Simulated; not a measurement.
# One elementary step

Start structure (C2H6F2Si, singlet), relaxed at PBE0-D4/def2-TZVP:

| atom | x (Å) | y (Å) | z (Å) |
| --- | --- | --- | --- |
| Si1 | -0.6521 | 1.2772 | 0.0162 |
| C2 | 0.7072 | 0.0278 | -0.0133 |
| C3 | 0.2022 | -1.4146 | -0.0542 |
| H4 | -1.5636 | 1.2206 | -1.1471 |
| F5 | -0.0455 | 2.7464 | 0.0889 |
| F6 | -1.5388 | 1.0790 | 1.3238 |
| H7 | 1.3398 | 0.1937 | 0.8656 |
| H8 | 1.3368 | 0.2424 | -0.8845 |
| H9 | -0.4267 | -1.5967 | -0.9297 |
| H10 | -0.3915 | -1.6529 | 0.8309 |
| H11 | 1.0320 | -2.1231 | -0.0965 |

The step: C₂H₆F₂Si (CC[SiH](F)F) → C₂H₆ (CC) + SiF₂; bonds formed: C2–H4; bonds broken: Si1–C2, Si1–H4. Computed with an electronic-structure code (basis: def2-TZVPP and def2-QZVPP); correlated methods freeze the cores. Extrapolation: Hartree–Fock as exp(−7.88 √X), correlation as X^−2.97. Energies below are by CCSD(T) at an estimated basis limit (MP2 extrapolated from triple and quadruple zeta, plus CCSD(T) − MP2 in triple zeta).

(1) What are the electronic barrier and the energy of the step, from the start structure to the end structure? (Judge from chemistry; the value comes from the calculation.)

T1 diagnostic: at most 0.014. The restricted Hartree–Fock reference is unstable towards an unrestricted one at one or more of these structures. A large double-excitation amplitude points to some diradical character; no triplet was computed.

Answers

(1) By the calculation: Barrier 89.26 kcal/mol; step energy 33.73 kcal/mol (uphill); reverse barrier, their difference, 55.54 kcal/mol. Barrier and step energy count from the start structure, the reverse barrier from the end structure.

The saddle point: One imaginary mode of 1392i cm⁻¹.
```csv
pair,start (Å),saddle (Å),end (Å)
C2–H4,2.80,1.66,1.10
Si1–C2,1.85,2.15,3.41
Si1–H4,1.48,1.48,2.84
```

Zero-point energy (harmonic, PBE0-D4): ZPE is 50.45 kcal/mol at the start and 48.33 kcal/mol at the saddle, so the barrier goes from 89.26 to 87.15 kcal/mol.

Losses and insertions of silylenes and their heavier kin drive the gas-phase chemistry of silicon and germanium vapour deposition.

For scale, one of the runs: CCSD(T)/def2-TZVPP, 250 basis functions, launched by `dft run in.yaml --threads 8 --pin off --events-out ev --progress --plain --max-ram 19148MiB`. Time: 56 s of wall clock on 8 CPU threads of an Intel Xeon Platinum 8259CL; the host was shared. Peak host memory: 5.6 GiB.
